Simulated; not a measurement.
Reactions of CH$_{6}$Cl$_{2}$O$_{2}$Si$_{2}$, SMILES `O[SiH2]C[Si](O)(Cl)Cl`.

Calculated with an electronic-structure code (gas phase, PBE0-D4/def2-TZVP geometries, no zero-point term in ΔE). CCSD(T)/CBS adds triple-zeta CCSD(T) − MP2 to the extrapolated MP2 energy (def2 sets, frozen cores). This one scheme is used for every species, atoms too. DFT in def2-TZVPP. Open shells (•) are unrestricted, without spin–orbit coupling. Spin–orbit coupling would lower the free atoms: a little for C, Cl, O, Si. For Br outer-core shells are correlated without core-valence functions, so the limit isn't a true one: a few kJ/mol of doubt a bond, and 10 to 20 or more in all where bonds break to atoms. Scalar relativity is left out up to krypton. Each species was taken in one conformer, which may not be the lowest.

```csv
reaction,CCSD(T)/CBS(def2) (kcal/mol)
`O[SiH2]C[Si](O)(Cl)Cl` → `O[SiH2]CCl` + `O[Si]Cl`,81.7
`O[SiH2]C[Si](O)(Cl)Cl` → `Cl[Si]Cl` + `OC[SiH2]O`,?
`O[SiH2]C[Si](O)(Cl)Cl` → C• + 2 Cl• + 6 H• + 2 O• + 2 Si•,1165.2
`O[SiH2]C[Si](O)(Cl)Cl` + `N[Si](O)(F)F` → `N[Si](O)(Cl)Cl` + `O[SiH2]C[Si](O)(F)F`,1.6
`O[SiH2]C[Si](O)(Cl)Cl` → `[CH2]` (triplet) + `O[SiH2][Si](O)(Cl)Cl`,124.8
`O[SiH2]C[Si](O)(Cl)Cl` → `O[SiH](O)C[SiH](Cl)Cl`,-1.0
`O[SiH2]C[Si](O)(Cl)Cl` + `O[SiH3]` → `O[Si](Cl)(Cl)O[SiH3]` + `C[SiH2]O`,?
`O[SiH2]C[Si](O)(Cl)Cl` + HBr → `O[SiH](Cl)Cl` + `O[SiH2]CBr`,21.6
```

Question: Fill in the missing values. (An estimate is asked.)

Answer: the program gave: `O[SiH2]C[Si](O)(Cl)Cl` → `Cl[Si]Cl` + `OC[SiH2]O`: +97.2 kcal/mol; `O[SiH2]C[Si](O)(Cl)Cl` + `O[SiH3]` → `O[Si](Cl)(Cl)O[SiH3]` + `C[SiH2]O`: -23.7 kcal/mol.

Largest T1 diagnostic: 0.014, for `O[Si]Cl`.

Wall times of runs on species here (2 to 13 atoms): PBE0-D4/def2-TZVPP single point (17 runs), 0.5 to 13 s each on 2 to 4 threads, plus one NVIDIA H100 GPU for 5 of the runs; PBE0-D4/def2-TZVP vibrational analysis (10 runs), 1.9 s to 2.7 min each on 2 to 4 threads. They ran on various AMD EPYC, Arm Neoverse and Intel Xeon processors (where recorded). Some hosts and some GPUs were shared, and the program was a development build.
